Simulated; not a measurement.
Input:

Input:
```yaml
crystal:
  periodic: [false, false, false]
  atoms:
    - {symbol: Sc, position_ang: [0.00000000, 0.00000000, 0.00000000]}
basis:
  gaussian:
    orbitals: def2-TZVPD
hamiltonian:
  xc: {name: B3LYP}
total_charge: -1
magnetization: {spin_polarized: true, initial_magnetization: 2}
scf: {lower_state_search: full}
```

### Question
Which total energy does the run end on?

### Answer
-760.63029 Eh (B3LYP/def2-TZVPD). The basis has 48 functions.
